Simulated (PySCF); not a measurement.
Computed with TPSSh-D3(BJ)/def2-TZVP // TPSS-D3(BJ)/def2-SVP (PySCF). Gas-phase values, no solvent. One relaxed conformer stands for a flexible species; it need not be the lowest. 

Reference species: [Pt(CO)3(H2O)] (neutral, multiplicity 1).

LUMO: -3.16 eV
HOMO: -7.05 eV

Changed species: [Pt(CO)3(H2S)] (L = H2S; the reference has L = H2O).

Question: Predict the effect on the LUMO and HOMO.

Answer: the LUMO rises by 0.53 eV, to -2.63 eV; the HOMO rises by 0.54 eV, to -6.51 eV.
